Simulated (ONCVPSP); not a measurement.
Pseudopotential generation for indium: ONCV, PBE, scalar-relativistic.

The input file (ONCVPSP 4.0.1):

```
# ATOM AND REFERENCE CONFIGURATION
# atsym  z   nc   nv     iexc    psfile
  In 49.00    7    4        4      upf
#
#   n    l    f
    1    0    2.00
    2    0    2.00
    2    1    6.00
    3    0    2.00
    3    1    6.00
    3    2   10.00
    4    0    2.00
    4    1    6.00
    4    2   10.00
    5    0    2.00
    5    1    1.00
#
# PSEUDOPOTENTIAL AND OPTIMIZATION
# lmax
    2
#
#   l,   rc,      ep,       ncon, nbas, qcut
    0    2.00    0.00    4    9    2.80
    1    1.40    0.00    4    7   11.70
    2    1.10    0.00    4    7    8.20
#
# LOCAL POTENTIAL
# lloc, lpopt,  rc(5),   dvloc0
    4    4    0.85    0.00
#
# VANDERBILT-KLEINMAN-BYLANDER PROJECTORs
# l, nproj, debl
    0    2    0.50
    1    2    2.70
    2    2    1.90
#
# MODEL CORE CHARGE
# icmod, fcfact, rcfact
    4    0.70    0.00
#
# LOG DERIVATIVE ANALYSIS
# epsh1, epsh2, depsh
   -4.00    5.00    0.02
#
# OUTPUT GRID
# rlmax, drl
    6.00    0.01
#
# TEST CONFIGURATIONS
# ncnf
    4
# nvcnf
#   n    l    f
    4
    4    1    6.00
    4    2   10.00
    5    0    2.00
    5    1    0.00
#
    4
    4    1    6.00
    4    2   10.00
    5    0    1.00
    5    1    0.00
#
    4
    4    1    6.00
    4    2   10.00
    5    0    0.00
    5    1    0.00
#
    4
    4    1    6.00
    4    2   10.00
    5    0    2.00
    5    1    0.50
#
```

Command:

```bash
oncvpsp.x < In.dat > In.out
```

The program printed (shortened: citation, most of the input echo, consistency checks and plot data are left out):

```
ONCVPSP  (Optimized Norm-Conservinng Vanderbilt PSeudopotential)
scalar-relativistic version 4.0.1

#   n    l    f        energy (Ha)
    1    0    2.00    -1.0199550E+03
    2    0    2.00    -1.5271681E+02
    2    1    6.00    -1.3706868E+02
    3    0    2.00    -2.8979330E+01
    3    1    6.00    -2.3855262E+01
    3    2   10.00    -1.5901853E+01
    4    0    2.00    -4.3974108E+00
    4    1    6.00    -2.8712316E+00
    4    2   10.00    -6.8439220E-01
    5    0    2.00    -3.0176496E-01
    5    1    1.00    -9.2560952E-02

Reference configufation results
  iterations    22
  all-electron total energy (Ha)   -5.88163595D+03

Begin loop to  construct optimized pseudo wave functions
and semi-local pseudopoentials for all angular momenta

   Wellstate for l =  0  n =  6
     eigenvalue =   0.1982
     asymptotic potential =   0.6982
     half-point radius =  7.1483

Calculating optimized projector #   1

 for l=   0

    Fraction of norm inside rc  0.283537
    Optimizing pswf for qcut=   2.79 a_B^-1,  ecut=   3.89 Ha
    Residual kinetic energy error=  5.02D-03 Ha

    Energy error per electron        Cutoff
         Ha          eV             Ha
         0.01000     0.27211        3.31
         0.00100     0.02721        9.89
         0.00010     0.00272       50.14
         0.00001     0.00027       59.56

Calculating optimized projector #   2

 for l=   0

    Fraction of norm inside rc  0.105640
    Optimizing pswf for qcut=   2.79 a_B^-1,  ecut=   3.89 Ha
    Residual kinetic energy error=  3.71D-03 Ha

    Energy error per electron        Cutoff
         Ha          eV             Ha
         0.01000     0.27211        3.03
         0.00100     0.02721        8.44
         0.00010     0.00272       60.30
         0.00001     0.00027       77.36

Calculating optimized projector #   1

 for l=   1

    Fraction of norm inside rc  0.916637
    Optimizing pswf for qcut=  11.69 a_B^-1,  ecut=  68.32 Ha
    Residual kinetic energy error=  1.09D-07 Ha

    Energy error per electron        Cutoff
         Ha          eV             Ha
         0.01000     0.27211       16.91
         0.00100     0.02721       35.69
         0.00010     0.00272       45.77
         0.00001     0.00027       53.60

Calculating optimized projector #   2

 for l=   1

    Fraction of norm inside rc  0.023609
    Optimizing pswf for qcut=  11.69 a_B^-1,  ecut=  68.32 Ha
    Residual kinetic energy error=  9.25D-09 Ha

    Energy error per electron        Cutoff
         Ha          eV             Ha
         0.01000     0.27211       11.84
         0.00100     0.02721       17.22
         0.00010     0.00272       38.58
         0.00001     0.00027       49.06

   Wellstate for l =  2  n =  5
     eigenvalue =   1.2156
     asymptotic potential =   1.7156
     half-point radius =  2.6749

Calculating optimized projector #   1

 for l=   2

    Fraction of norm inside rc  0.507506
    Optimizing pswf for qcut=   8.18 a_B^-1,  ecut=  33.48 Ha
    Residual kinetic energy error=  5.02D-03 Ha

    Energy error per electron        Cutoff
         Ha          eV             Ha
         0.01000     0.27211       30.75
         0.00100     0.02721       60.93
         0.00010     0.00272      129.34
         0.00001     0.00027      149.71

Calculating optimized projector #   2

 for l=   2

    Fraction of norm inside rc  0.107381
    Optimizing pswf for qcut=   8.18 a_B^-1,  ecut=  33.48 Ha
    Residual kinetic energy error=  2.62D-03 Ha

    Energy error per electron        Cutoff
         Ha          eV             Ha
         0.01000     0.27211       28.29
         0.00100     0.02721       37.12
         0.00010     0.00272       63.45
         0.00001     0.00027      118.29

Construct Vanderbilt / Kleinmman-Bylander projectors

B matrix Hermiticity error, ll=   0
   1   2    2.0248E-05

  Orthonormal projector coefficients  1.2686E+01  2.9510E+00

B matrix Hermiticity error, ll=   1
   1   2    2.6543E-04

  Orthonormal projector coefficients  1.1150E+01  2.3268E+00

B matrix Hermiticity error, ll=   2
   1   2    3.1729E-04

  Orthonormal projector coefficients  4.9020E+00  2.9786E+00

Model core correction analysis
  based on d2Exc/dn_idn_j

d2excae - all-electron derivatives

   -2.962569D-02   -2.241268D-02   -2.507970D-03   -9.607899D-04
   -2.241278D-02   -2.109837D-02   -6.560175D-03   -2.602300D-03
   -2.507772D-03   -6.559520D-03   -2.659527D-02   -2.090575D-02
   -9.607372D-04   -2.601668D-03   -2.090320D-02   -2.572095D-02

d2excps - pseudofunction derivatives with no core correction

   -3.628939D-02   -2.630817D-02   -2.349559D-03   -1.239959D-03
   -2.630842D-02   -2.390507D-02   -6.946823D-03   -2.739568D-03
   -2.349352D-03   -6.946147D-03   -2.667226D-02   -2.089826D-02
   -1.239929D-03   -2.738933D-03   -2.089575D-02   -2.575570D-02

rms 2nd derivative error    2.280123E-03

rmatch, rhocmatch    0.5900   30.7607

Coarse scan for minimum error
  matrix elements: rms 2nd-derivative errors (mHa)
  column index : amplitude prefactor to rhocmatch
  row index : scale prefactor to rmatch

         1.500  2.000  2.500  3.000  3.500  4.000  4.500  5.000  5.500  6.000

  1.0    1.978  1.936  1.907  1.885  1.867  1.851  1.838  1.825  1.813  1.802
  1.1    1.833  1.760  1.708  1.668  1.635  1.607  1.582  1.558  1.536  1.515
  1.2    1.668  1.561  1.482  1.420  1.368  1.322  1.281  1.243  1.207  1.173
  1.3    1.484  1.338  1.229  1.140  1.065  0.998  0.939  0.884  0.834  0.788
  1.4    1.279  1.092  0.948  0.832  0.734  0.653  0.585  0.532  0.493  0.470
  1.5    1.053  0.823  0.649  0.519  0.435  0.402  0.418  0.469  0.541  0.623
  1.6    0.807  0.542  0.380  0.354  0.443  0.578  0.724  0.868  1.009  1.143
  1.7    0.549  0.311  0.376  0.588  0.812  1.026  1.227  1.415  1.592  1.759
  1.8    0.307  0.369  0.688  0.999  1.283  1.543  1.783  2.004  2.210  2.402
  1.9    0.254  0.673  1.086  1.454  1.783  2.081  2.352  2.601  2.831  3.044

Nelder-Mead iteration
 converged in  23 steps
amplitude prefactor, scale prefactor
    0.8081    2.2568

Optimized Teter model core charge

d2excps - pseudofunction derivatives with core correction

   -2.959291D-02   -2.241501D-02   -2.232688D-03   -1.027678D-03
   -2.241508D-02   -2.107207D-02   -6.777919D-03   -2.637113D-03
   -2.232493D-03   -6.777283D-03   -2.651583D-02   -2.084368D-02
   -1.027626D-03   -2.636478D-03   -2.084115D-02   -2.572338D-02

rms 2nd derivative error    1.307572E-04

Pseudoatom total energy -148.509052

Diagnostic tests using Vanderbilt-Kleinman-Bylander pseudopotentials
  1 or more projectors used as specified by nproj input data

   l    rcore       rmatch      e in        delta e   norm test  slope test

   0   2.0112156   2.0722805  -0.3017650  -0.0000009   1.0000303   1.0000021
   0   2.0112156   2.0722805   0.1982350   0.0000022   1.0001229   1.0001229

   1   1.4046877   1.4473371  -2.8712316  -0.0000001   1.0002148   1.0002211
   1   1.4046877   1.4473371  -0.0925610   0.0000058   1.0000782   1.0000656

   2   1.1057592   1.1393324  -0.6843922   0.0000168   1.0001601   1.0002090
   2   1.1057592   1.1393324   1.2156078   0.0000437   1.0004064   1.0004064

 Testing for bound ghosts
   n   l    E NL Schr. Eq   E Basis Diag.   E Cutoff

       0                       -7.114669     85.69  WARNING - GHOST(-)
   1   0       -0.301766       -0.295886     85.69

   2   1       -2.871232       -2.871227    113.55
   3   1       -0.092555        0.086706    113.55

   3   2       -0.684375       -0.674407    210.66

 Testing for highly-localized positive-energy ghosts
       l    <radius>/rc     E Basis Diag.   E Cutoff

       0        0.890582        3.332778     85.69  WARNING - GHOST(+)

Test configuration 0

   n   l     f        eae           eps        diff
   1   0  2.0000-1019.95496395
   2   0  2.0000 -152.71680934
   2   1  6.0000 -137.06867834
   3   0  2.0000  -28.97933047
   3   1  6.0000  -23.85526208
   3   2 10.0000  -15.90185308
   4   0  2.0000   -4.39741076
   4   1  6.0000   -2.87123162   -2.87123168   -6.56D-08
   4   2 10.0000   -0.68439220   -0.68437536    1.68D-05
   5   0  2.0000   -0.30176496   -0.30176581   -8.53D-07
   5   1  1.0000   -0.09256095   -0.09255519    5.76D-06

    Total energies and differences
      AE_ref= -5.88163595D+03  AE_tst= -5.88163595D+03  dif=  0.00D+00
      PS_ref= -1.48509052D+02  PS_tst= -1.48509052D+02  dif= -6.25D-13
      PSP excitation error=  6.25D-13

Test configuration 1

   n   l     f        eae           eps        diff
   1   0  2.0000-1020.23088656
   2   0  2.0000 -152.99126966
   2   1  6.0000 -137.34330486
   3   0  2.0000  -29.25359294
   3   1  6.0000  -24.12953529
   3   2 10.0000  -16.17605630
   4   0  2.0000   -4.67171257
   4   1  6.0000   -3.14569823   -3.14642271   -7.24D-04
   4   2 10.0000   -0.95816598   -0.95841757   -2.52D-04
   5   0  2.0000   -0.54849627   -0.54844037    5.59D-05

    Total energies and differences
      AE_ref= -5.88163595D+03  AE_tst= -5.88143885D+03  dif=  1.97D-01
      PS_ref= -1.48509052D+02  PS_tst= -1.48311910D+02  dif=  1.97D-01
      PSP excitation error= -4.02D-05

Test configuration 2

   n   l     f        eae           eps        diff
   1   0  2.0000-1020.62443740
   2   0  2.0000 -153.38008447
   2   1  6.0000 -137.73238653
   3   0  2.0000  -29.64280069
   3   1  6.0000  -24.51873439
   3   2 10.0000  -16.56498989
   4   0  2.0000   -5.06106775
   4   1  6.0000   -3.53499747   -3.53249379    2.50D-03
   4   2 10.0000   -1.34244364   -1.34110981    1.33D-03
   5   0  1.0000   -0.86991953   -0.87047317   -5.54D-04

    Total energies and differences
      AE_ref= -5.88163595D+03  AE_tst= -5.88073196D+03  dif=  9.04D-01
      PS_ref= -1.48509052D+02  PS_tst= -1.47604692D+02  dif=  9.04D-01
      PSP excitation error= -3.78D-04

Test configuration 3

psatom: WARNING lschvkbb convergence error n,l,iter=   3   1   4
ea(ii),et,emin,emax -1.001161E-01 -1.101277E-01 -1.101277E-01 -1.101277E-01
run_config: WARNING for fully non-local PS atom, stg. 1
 WARNING no output for configuration 4

Test configuration 4

   n   l     f        eae           eps        diff
   1   0  2.0000-1020.08376897
   2   0  2.0000 -152.84510151
   2   1  6.0000 -137.19703218
   3   0  2.0000  -29.10754977
   3   1  6.0000  -23.98348571
   3   2 10.0000  -16.03005135
   4   0  2.0000   -4.52567385
   4   1  6.0000   -2.99957074   -2.99989939   -3.29D-04
   4   2 10.0000   -0.81254986   -0.81265870   -1.09D-04
   5   0  2.0000   -0.41873024   -0.41870490    2.53D-05
   5   1  0.5000   -0.19513209   -0.19512580    6.29D-06

    Total energies and differences
      AE_ref= -5.88163595D+03  AE_tst= -5.88156463D+03  dif=  7.13D-02
      PS_ref= -1.48509052D+02  PS_tst= -1.48437726D+02  dif=  7.13D-02
      PSP excitation error= -1.36D-05
```

Note: ghosts flagged at negative energy: s at -193.6 eV; GHOST(+) flagged for s at 90.7 eV. A true bound ghost makes a file unfit for plane-wave use.

The run took about 6.4 s on one core of a shared server CPU.
